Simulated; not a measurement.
Gas-phase electronic energies from the program, PBE0-D4/def2-TZVP geometries. CBS: MP2 limit from def2 TZ/QZ plus the TZ coupled-cluster correction, frozen cores. This one scheme is used for every species. Functionals use def2-TZVPP. B3LYP here is the variant with VWN-RPA as its local correlation; programs differ in this. Elements past krypton have def2 core potentials. For Mo outer-core shells are correlated without core-valence functions, which leaves a few kJ/mol of doubt a bond. Each species was taken in one conformer, which may not be the lowest.

Consider the ligand exchange at a Mo–N bond: `C[N](C)[Mo](=[O])(=[O])[F]` + NH₃ → `[NH2][Mo](=[O])(=[O])[F]` + `CNC`.

```
             level  ΔE (kJ/mol)  difference from CCSD(T)/CBS
      CAM-B3LYP-D4         20.2                        -10.2
               PBE         19.1                        -11.3
             B3LYP         15.2                        -15.2
           r2SCANh         21.6                         -8.8
         CAM-B3LYP         13.7                        -16.7
RPA@PBE/def2-TZVPP         28.5                         -1.9
       HF/def2-SVP          6.3                        -24.1
  CCSD(T)/def2-SVP         31.7                          1.3
     HF/def2-TZVPP          3.0                        -27.4
   CCSD/def2-TZVPP         23.3                         -7.1
       CCSD(T)/CBS         30.4                            0
```

Largest T1 diagnostic among the species: 0.024, so the coupled-cluster value is less sure than usual.

Leaving LDA and LC-ωPBE aside and taking each functional with its dispersion term where it has one, the values, not all of them listed here, spread over 10.0 kJ/mol, from ωB97X-V to BLYP-D4. LDA lies +5.9 kJ/mol from PBE without D4. From BLYP to BHLYP (50 % exact exchange), in def2-TZVPP and without D4, ΔE moves by −3.8 kJ/mol. In def2-TZVPP, CCSD(T) changes the Hartree–Fock value by +26.4 kJ/mol (the triples alone add +6.2 kJ/mol) and MP2 changes it by +35.1 kJ/mol.

CCSD(T)/CBS has its own doubt, a few kJ/mol and more with outer-core shells, so smaller differences from it don't rank the levels.

Wall-clock times of runs on species here (4 to 13 atoms): BLYP-D4/def2-TZVPP single point (4 runs), 0.46 to 9 s each on 2 to 4 threads, plus one NVIDIA H100 GPU for one of the runs; B3LYP-D4/def2-TZVPP single point (4 runs), 0.83 to 12 s each on 2 to 4 threads, plus one NVIDIA H100 GPU for one of the runs; LC-wPBE/def2-TZVPP single point (2 runs), 0.75 to 15 s each on 2 threads, plus one NVIDIA H100 GPU for one of the runs; PBE0-D4/def2-TZVP vibrational analysis (4 runs), 7.5 s to 1.8 min each on 2 to 4 threads, plus one NVIDIA H100 GPU for one of the runs. The processor was AMD EPYC 7R13 (where recorded). Some hosts and some GPUs were shared, and the program was a development build.
